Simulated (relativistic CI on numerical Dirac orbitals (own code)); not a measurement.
One change at a time: Fl XXXVII

Base calculation: Dirac-Coulomb-Breit CI, KLI orbitals optimised for each configuration, model QED (radiative potential, 1s self-energy scaled to tabulated hydrogen-like ionisation energies up to Z = 110 and extrapolated), unscaled Slater integrals.

CI space (outside the closed core [Kr] 4d10 4f14): 5s2 5p6 5d10, 5s2 5p6 5d9 5f, 5s2 5p6 5d9 6s, 5s2 5p6 5d9 5g, 5s2 5p5 5d10 5f, 5s2 5p6 5d9 6p, 5s2 5p5 5d10 5g, 5s 5p6 5d10 5f, 5s2 5p6 5d9 6d. Double excitations out of closed p, d and f shells are left out; levels of such configurations are missing from the list, as are those of other unlisted configurations, and high levels can miss mixing partners.

The lowest level and the first level of each name with at least 55 % of one term (blank where a level has no safe partner in the second run):

| Level | Base (cm⁻¹) | Shift (cm⁻¹) |
| --- | --- | --- |
| 5s2 5p6 5d10 1S_0 | 0 | 0 |
| 5s2 5p6 5d9 5f 3P°_0 | 1656197 | +7325 |
| 5s2 5p6 5d9 5f 3P°_1 | 1679808 | +5550 |
| 5s2 5p6 5d9 5f 3H°_5 | 1705935 | +2493 |
| 5s2 5p6 5d9 5f 3F°_3 | 1729723 | +236 |
| 5s2 5p6 5d9 5f 3H°_6 | 1776116 | +3782 |
| 5s2 5p6 5d9 5f 3F°_4 | 1811203 | +202 |
| 5s2 5p6 5d9 5f 3G°_5 | 1824165 | -1131 |
| 5s2 5p6 5d9 5f 3D°_1 | 1893061 | -1216 |
| 5s2 5p6 5d9 5f 3H°_4 | 2030862 | +2857 |
| 5s2 5p6 5d9 6s 3D_3 | 2032493 | +666 |
| 5s2 5p6 5d9 6s 1D_2 | 2045729 | -583 |
| 5s2 5p6 5d9 5f 3G°_3 | 2082171 | -2243 |
| 5s2 5p6 5d9 5f 1P°_1 | 2339638 | -34792 |

At this charge energies of transitions that change n are usually good to better than 1 %, and those within a shell (Δn = 0) to a few per cent.

Q: One thing was changed in a second run, which moved the levels as shown. Which?
A. one mean potential for all configurations
B. valence Slater integrals scaled by 0.9
C. Breit term removed
D. configuration mixing switched off
E. QED terms removed

A: B. Valence Slater integrals scaled by 0.9. Scaling acts on the splittings between terms and on the mixing, and leaves the fine structure of pure LS terms nearly alone; in jj coupling it moves the levels of one term differently.

LS names give the leading component of a level, which can be under half, so a name can repeat, a term be missing and a line seem to break the LS rules.

Run times: two timed runs behind this took 1.3 s of wall time each, on one thread of Arm Neoverse N1. The hosts were shared with other jobs.
